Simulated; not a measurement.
Results of a calculation; reference values are marked as such.
Tb, 65 electrons, occupied as [Kr] 4d10 4f9 5s2 5p5 6s2 5d1 (not the ground configuration).

Level of theory: Dirac Kohn-Sham, AM05, spin-unpolarised, spherical densities, point nucleus; open shells are shared between the two j in proportion to 2j + 1 (a radial shooting solver on a logarithmic mesh with Libxc functionals).

Energy parts (eV):
part                      energy
total                 -318659.63
kinetic                348486.10
electron-nucleus      -784540.73
Hartree                124185.95
exchange-correlation    -6790.95

Orbitals (lengths in bohr, moments of r in powers of bohr):
orbital,occ.,eigenvalue (eV),<r^2>,small-component weight
1s1/2,2,-51764.23,0.0006322,5.87e-02
2s1/2,2,-8580.084,0.009838,1.30e-02
2p1/2,2,-8155.182,0.007130,1.31e-02
2p3/2,4,-7409.563,0.008360,1.21e-02
3s1/2,2,-1904.632,0.06549,4.13e-03
3p1/2,2,-1719.812,0.06087,4.08e-03
3p3/2,4,-1565.914,0.06790,3.80e-03
3d3/2,4,-1247.138,0.05398,3.69e-03
3d5/2,6,-1213.528,0.05593,3.61e-03
4s1/2,2,-379.0822,0.3317,1.32e-03
4p1/2,2,-306.7269,0.3484,1.24e-03
4p3/2,4,-272.3574,0.3875,1.14e-03
4d3/2,4,-153.1573,0.4438,9.71e-04
4d5/2,6,-146.9512,0.4594,9.43e-04
4f5/2,3.85714,-6.4059,1.036,5.44e-04
4f7/2,5.14286,-5.6084,1.085,5.31e-04
5s1/2,2,-50.1586,1.956,2.76e-04
5p1/2,1.66667,-30.4484,2.498,2.18e-04
5p3/2,3.33333,-25.8898,2.853,1.92e-04
5d3/2,0.4,-2.5102,9.900,6.46e-05
5d5/2,0.6,-2.2455,10.74,6.00e-05
6s1/2,2,-4.1673,17.63,3.03e-05
6p1/2,0,-1.4648,32.96,1.59e-05
6p3/2,0,-1.2072,38.33,1.38e-05

The highest occupied level is 5d5/2 at -2.246 eV. The density falls to 0.001 e/bohr^3 at r = 5.23 bohr.

The run behind this took 0.26 s of wall time on one thread (processor not recorded).
